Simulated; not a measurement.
Values are calculated unless marked as measured or tabulated.
Neutral mendelevium, configuration [Rn] 5f14 7s1 (not the ground configuration).

Code: a radial shooting solver on a logarithmic mesh with Libxc functionals. Model: scalar-relativistic Kohn-Sham, LDA (Slater exchange, Perdew-Wang correlation), spin-polarised, spherical densities, point nucleus; open shells are filled with parallel spins first (spin-orbit coupling, left out, can overturn this in heavy ions).

Energy parts (hartree):
total: -35636.7921
kinetic: 44054.2764
electron-nucleus: -92251.9593
Hartree: 13105.7636
exchange-correlation: -544.8727

Orbitals (lengths in bohr, moments of r in powers of bohr; <r^-3> diverges for s and p1/2; r(90%) holds 90 % of the orbital's charge):
orbital  occ.  eigenvalue (hartree)      <r>  r(90%)  <r^-3>
1s up       1             -5386.739  0.01177  0.0221       -
1s down     1             -5386.738  0.01177  0.0221       -
2s up       1             -1044.976  0.04941  0.0776       -
2s down     1             -1044.976  0.04941  0.0776       -
2p up       3             -833.6357  0.04752  0.0780   71520
2p down     3             -833.6356  0.04752  0.0780   71520
3s up       1             -271.1719   0.1279   0.188       -
3s down     1             -271.1721   0.1279   0.188       -
3p up       3             -213.8257   0.1347   0.202   18010
3p down     3             -213.8259   0.1347   0.202   18010
3d up       5             -171.6228   0.1231   0.190    1816
3d down     5             -171.6230   0.1231   0.190    1816
4s up       1             -72.43694   0.2745   0.392       -
4s down     1             -72.43699   0.2745   0.392       -
4p up       3             -53.81218   0.3005   0.433    4974
4p down     3             -53.81221   0.3005   0.433    4974
4d up       5             -37.74257   0.3104   0.458   465.3
4d down     5             -37.74260   0.3104   0.458   465.3
4f up       7             -21.58134   0.2996   0.459   107.6
4f down     7             -21.58146   0.2996   0.459   107.6
5s up       1             -16.53458   0.5548   0.782       -
5s down     1             -16.53511   0.5548   0.782       -
5p up       3             -10.53005   0.6320   0.898    1303
5p down     3             -10.53068   0.6320   0.898    1303
5d up       5              -4.99873   0.7302    1.06   102.2
5d down     5              -4.99933   0.7302    1.06   102.2
5f up       7              -0.03006    1.173    1.95   11.52
5f down     7              -0.02891    1.157    1.91   11.61
6s up       1              -2.12455    1.235    1.76       -
6s down     1              -2.12422    1.235    1.76       -
6p up       3              -0.80386    1.627    2.40   175.5
6p down     3              -0.80060    1.620    2.38   176.8
7s up       1              -0.12844    4.046    6.08       -

The highest occupied level is 5f down at -0.787 eV. The density falls to 0.001 e/bohr^3 at r = 4.63 bohr. Spin moment in Bohr magnetons: 1.

Empty levels of this run are not shown, since the potential may be unsettled where no density lies.

Cost: the run behind this needed 0.79 s of wall time on one thread (processor not recorded).
